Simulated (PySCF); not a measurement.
Several molecules and their computed UV-vis stick spectra, shuffled. Method: TDDFT PBE0/def2-SVPD, vertical, gas phase, core orbitals frozen in the response in PySCF. Geometries: GFN2-xTB; one conformer of each isolated species. Triplets are in the Tamm–Dancoff approximation.

A. `CC(C)c1ncns1`
B. `C=C(C)C(Cl)(Cl)Cl`
C. `CC1=PC=PC=P1`
D. `[SiH3][Si](OC)(N)N`
E. `CS[Si@@H](O)C#N`

Lowest singlet levels (six at most, fewer where fewer were computed) with oscillator strengths:

1. 5.28 eV (f 0.001); 5.81 eV (f 0.103); 5.82 eV (f 0.011); 6.06 eV (f 0.001); 6.55 eV (f 0.062); 6.78 eV (f 0.011); T1 4.01 eV
2. 3.59 eV (f 0.000); 3.60 eV (f 0.013); 3.71 eV (f 0.001); 3.74 eV (f 0.005); 3.80 eV (f 0.011); 4.31 eV (f 0.026); T1 2.64 eV
3. 4.85 eV (f 0.002); 5.63 eV (f 0.019); 6.36 eV (f 0.010); 6.52 eV (f 0.013); 6.89 eV (f 0.013); 7.07 eV (f 0.001); T1 4.63 eV
4. 6.09 eV (f 0.000); 6.31 eV (f 0.024); 6.31 eV (f 0.007); 6.38 eV (f 0.151); 6.60 eV (f 0.002); 6.70 eV (f 0.058); T1 4.13 eV
5. 6.48 eV (f 0.043); 6.60 eV (f 0.023); 6.66 eV (f 0.008); 6.96 eV (f 0.008); 7.00 eV (f 0.041); 7.05 eV (f 0.022); T1 5.99 eV

Task: Which spectrum belongs to which structure?

Result: 1 = A, 2 = C, 3 = E, 4 = B, 5 = D.
- A: S1 at 5.28 eV, HOMO-1→LUMO (99%); Löwdin shares by element: HOMO carbon 35% or more, sulfur 31%, nitrogen 20% or more; LUMO nitrogen 30%, carbon 25% or more, sulfur 25% (atoms not listed hold the other 20%); HOMO -7.79 and LUMO -1.19 eV.
- B: S1 at 6.09 eV, HOMO→LUMO+1 (94%); Löwdin shares by element: HOMO carbon 75% or more, chlorine 6% or more (atoms not listed hold the other 19%); LUMO carbon 59% or more, chlorine 14% or more (atoms not listed hold the other 27%); HOMO -8.15 and LUMO -1.11 eV; point group Cs, 1 of its 6 listed states under f = 0.0005.
- C: S1 at 3.59 eV, HOMO-1→LUMO+1 (49%), HOMO-2→LUMO (48%); Löwdin shares by element: HOMO (one of a set within 0.03 eV) carbon 36% or more, phosphorus 30% or more (atoms not listed hold the other 34%); LUMO phosphorus 43% or more, carbon 36% or more (atoms not listed hold the other 22%); HOMO -7.33 and LUMO -2.49 eV; point group Cs, 1 of its 6 listed states under f = 0.0005.
- D: S1 at 6.48 eV, HOMO→LUMO (81%); Löwdin shares by element: HOMO nitrogen 68%, silicon 12% (atoms not listed hold the other 20%); LUMO silicon 39%, hydrogen 10% or more, nitrogen 8% or more (atoms not listed hold the other 44%); HOMO -7.38 and LUMO 0.35 eV.
- E: S1 at 4.85 eV, HOMO→LUMO (98%); Löwdin shares by element: HOMO sulfur 72%, carbon 11% or more, silicon 8%; LUMO silicon 23%, carbon 18% or more, sulfur 18%, nitrogen 16% (atoms not listed hold the other 24%); HOMO -7.48 and LUMO -1.28 eV.

Without π bonds the low states may be Rydberg-like; a valence basis with one diffuse set may place them up to an eV too high.

Cost: 5 timed runs behind this (TDDFT PBE0/def2-SVPD; inputs of 11 to 16 atoms) took 33 to 85 s of wall time each (median 49 s), on one thread of various Arm Neoverse and Intel Xeon processors (where recorded). Some hosts were shared with other jobs, which can slow a run.
